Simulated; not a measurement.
Consider the isomerisation: `[OH][GeH2][C]#C[SiH3]` → `C#C[O][GeH2][SiH3]`.

Isolated molecules relaxed with PBE0-D4/def2-TZVP; ΔE leaves out vibrations. CBS: MP2 limit from def2 TZ/QZ plus the TZ coupled-cluster correction, frozen cores. Functionals use def2-TZVPP. B3LYP here is the variant with VWN-RPA as its local correlation; programs differ in this. For Ge outer-core shells are correlated without core-valence functions, which leaves a few kJ/mol of doubt a bond. Scalar relativity is left out up to krypton. One conformer a species, not always the lowest.

| level | ΔE (kcal/mol) | difference from CCSD(T)/CBS |
| --- | --- | --- |
| r2SCAN-D4 | 25.1 | -4.7 |
| PBE0-D4 | 22.9 | -6.9 |
| ωB97M-V | 26.7 | -3.1 |
| B2PLYP | 28.7 | -1.1 |
| PBE | 22.0 | -7.8 |
| B3LYP | 25.9 | -3.9 |
| MP2/def2-TZVPP | 32.6 | 2.8 |
| SCS-MP2/def2-TZVPP | 33.0 | 3.2 |
| CCSD/def2-TZVPP | 30.5 | 0.7 |
| CCSD(T)/def2-TZVPP | 30.3 | 0.5 |
| CCSD(T)/CBS | 29.8 | 0 |

Largest T1 diagnostic among the species: 0.013.

From PBE to PBE0 (25 % exact exchange), in def2-TZVPP and without D4, ΔE moves by +1.7 kcal/mol. The D4 term adds −1.4 kcal/mol with B3LYP and −0.8 kcal/mol with PBE0; it sums over pairs of atoms, weighted by their polarisabilities, and B3LYP, whose exchange is more repulsive, gets the larger term.

CCSD(T)/CBS has its own doubt, a few kJ/mol and more with outer-core shells, so smaller differences from it don't rank the levels.

Wall times of runs on species here (11 atoms): PBE0-D4/def2-TZVPP single point (2 runs), 2 to 4.6 s each; wB97M-V/def2-TZVPP single point (2 runs), 6.5 to 16 s each; PBE0-D4/def2-TZVP relaxation (2 runs), 17 to 33 s each; PBE0-D4/def2-TZVP vibrational analysis, 4 min. They ran on 4 threads of AMD EPYC 9R45 or Arm Neoverse V1 (where recorded). Some hosts were shared with other jobs. The program was a development build.
